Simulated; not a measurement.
Reactions of `CC[Si](F)(F)Cl`.

Program: an electronic-structure code. Geometries: PBE0-D4/def2-TZVP. ΔE: electronic, gas phase. CBS: MP2 limit from def2 TZ/QZ plus the TZ coupled-cluster correction, frozen cores. This one scheme is used for every species. DFT in def2-TZVPP. Elements past krypton have def2 core potentials. For Ge, Sn outer-core shells are correlated without core-valence functions, which leaves a few kJ/mol of doubt a bond. Scalar relativity is left out up to krypton. Each species was taken in one conformer, which may not be the lowest.

| reaction | CCSD(T)/CBS(def2) (eV) |
| --- | --- |
| `CC[Si](F)(F)Cl` → `FC(F)(Cl)C[SiH3]` | 6.01 |
| `CC[Si](F)(F)Cl` + `[SiH3]S[SiH2]Cl` → `F[Si](F)(Cl)S[SiH2]Cl` + `CC[SiH3]` | ? |
| `CC[Si](F)(F)Cl` + `[SH][GeH2][Cl]` → `F[Si](F)(Cl)[S][GeH2][Cl]` + ethane | -0.54 |
| `CC[Si](F)(F)Cl` + `[F][Sn]([F])([F])[SiH3]` → `CC[Si](F)(F)F` + `[F][Sn]([F])([SiH3])[Cl]` | -0.90 |
| `CC[Si](F)(F)Cl` → `F[Si]Cl` + `CCF` | ? |
| `CC[Si](F)(F)Cl` → `F[SiH](F)Cl` + ethylene | 1.60 |
| `CC[Si](F)(F)Cl` + `[OH][GeH]([OH])[Cl]` → `C[O][GeH]([OH])[Cl]` + `C[Si](F)(F)Cl` | ? |
| `CC[Si](F)(F)Cl` → `FC[SiH](F)CCl` | 4.19 |
| `CC[Si](F)(F)Cl` → F₂ + `CC[Si]Cl` | 10.80 |

Fill in the missing values. (Best estimate.)

Computed: `CC[Si](F)(F)Cl` + `[SiH3]S[SiH2]Cl` → `F[Si](F)(Cl)S[SiH2]Cl` + `CC[SiH3]`: +0.24 eV; `CC[Si](F)(F)Cl` → `F[Si]Cl` + `CCF`: +4.00 eV; `CC[Si](F)(F)Cl` + `[OH][GeH]([OH])[Cl]` → `C[O][GeH]([OH])[Cl]` + `C[Si](F)(F)Cl`: +0.47 eV.

Largest T1 diagnostic: 0.015, for `[F][Sn]([F])([F])[SiH3]`.

Wall-clock times of runs on species here (2 to 11 atoms): PBE0-D4/def2-TZVPP single point (21 runs), 0.25 to 8 s each on 2 to 4 threads, plus one NVIDIA H100 GPU for 2 of the runs; PBE0-D4/def2-TZVP vibrational analysis (17 runs), 1.4 s to 3.8 min each on 2 to 4 threads. They ran on various AMD EPYC, Arm Neoverse and Intel Xeon processors (where recorded). Some hosts and some GPUs were shared, so the times are rough. The program was a development build.
